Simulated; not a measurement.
The gradient vanishes at this geometry of H2N (charge +1) (point group C2v).

```xyz
3

N     -0.0045     0.2487     0.0069
H     -0.9588    -0.1419     0.0025
H      0.9632    -0.1067    -0.0094
```
Charge +1, spin multiplicity 1.

Question: Minimum or saddle, according to Hartree-Fock/cc-pVDZ, unrestricted?

Answer: Minimum. Harmonic wavenumbers (cm⁻¹): 806, 3407, 3643. At this level the state lies 24.8 kcal/mol above the end found at multiplicity 3. With <S²> = 0.96, this M_S = 0 solution mixes singlet and triplet and is not a pure singlet.
